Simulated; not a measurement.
The potassium ion K+, configuration [Ar] (the NIST ground configuration).

All-electron calculation, non-relativistic Kohn-Sham, LDA (Slater exchange, Perdew-Wang correlation), spin-polarised, spherical densities, point nucleus. Program: a radial shooting solver on a logarithmic mesh with Libxc functionals.

Energy parts (eV):
| part | energy |
|---|---|
| total | -16273.300 |
| kinetic | 16245.730 |
| electron-nucleus | -38550.751 |
| Hartree | 6889.772 |
| exchange-correlation | -858.051 |

Orbitals (lengths in bohr, moments of r in powers of bohr; <r^-3> diverges for s and p1/2; r(max) is where P^2 peaks):
| orbital | occ. | eigenvalue (eV) | <r^-3> | r(max) |
|---|---|---|---|---|
| 1s | 2 | -3500.551 | - | 0.05365 |
| 2s | 2 | -355.5574 | - | 0.3211 |
| 2p | 6 | -286.0276 | 151.8 | 0.2633 |
| 3s | 2 | -41.0312 | - | 1.081 |
| 3p | 6 | -24.9850 | 14.49 | 1.154 |
| 4s | 0 | -6.0895 | - | 3.454 |
| 3d | 0 | -3.9398 | 0.4585 | 1.753 |
| 4p | 0 | -3.6402 | 1.114 | 4.386 |

The highest occupied level is 3p at -24.985 eV. The electron density at the nucleus is 4515 e/bohr^3. Summed over all electrons, <r^2> = 19.59 bohr^2, which gives a Langevin (diamagnetic) susceptibility term of -15.5 x 10^-6 cm^3/mol.

Cost: the run behind this took 1.6 s (wall time) on one thread (processor not recorded).
